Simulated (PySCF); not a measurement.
## Potential energy of NaAt along the bond

Set-up: Na def2-SVPD, At def2-SVPD with ECP60; scalar-relativistic core potentials (PySCF 2.14). Energies in eV from Na + At in their ground configurations at the same level. State: ¹Σ⁺ (singlet), closed shell.

All columns are ωB97X. A positive dipole means Na(−)At(+).

```tsv
R (Å)	E (eV)	μ (D)	Mulliken charge on Na (basis-dependent)	HOMO (eV)	LUMO (eV)	Mayer bond order	⟨S²⟩
2.427	-2.672	-7.99	0.77	-8.02	-0.12	0.46	0.00
2.540	-2.954	-8.39	0.76	-7.91	-0.17	0.48	0.00
2.653	-3.109	-8.81	0.74	-7.80	-0.24	0.51	0.00
2.737	-3.166	-9.14	0.72	-7.73	-0.29	0.53	0.00
2.822	-3.186	-9.49	0.71	-7.65	-0.34	0.54	0.00
2.907	-3.175	-9.84	0.69	-7.58	-0.40	0.55	0.00
3.019	-3.128	-10.33	0.69	-7.49	-0.46	0.56	0.00
3.161	-3.031	-10.96	0.69	-7.37	-0.56	0.54	0.00
3.330	-2.881	-11.75	0.71	-7.24	-0.67	0.51	0.00
3.556	-2.651	-12.85	0.74	-7.07	-0.83	0.46	0.00
```

A fit through these points gives, at Re = 2.832 Å, μ = -9.53 D and dμ/dR = -4.14 D/Å; the reduced mass is 20.72 u.

Question: How strong is the fundamental in the double-harmonic approximation, I = 42.26·(dμ/dR)²/μred km/mol?

Answer: I = 42.26·(-4.14)²/20.72 = 35.0 km/mol at ωB97X.

Spin–orbit coupling is left out, which matters for elements this heavy, above all for dissociation energies.
